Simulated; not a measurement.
Harmonic frequencies (cm⁻¹) at PBE0-D4/def2-TZVP from the program: 52, 86, 227, 322, 498, 519, 579, 615, 655, 677, 732, 765, 869, 963, 1154, 1310, 1631, 1761, 2260, 2279, 3203.

Question: Which molecule is it?
A. `C[C](=N)[InH2]`
B. `Br/C=N\C1=N[SiH2]1`
C. `OB(O)CF`
D. `CC1(F)BO1`

Answer: B.

Wall-clock times of runs on species here: PBE0-D4/def2-TZVP vibrational analysis (4 runs), 2.3 to 3.3 min each. They ran on 2 to 4 threads of various Arm Neoverse processors. Shared hosts; development build.
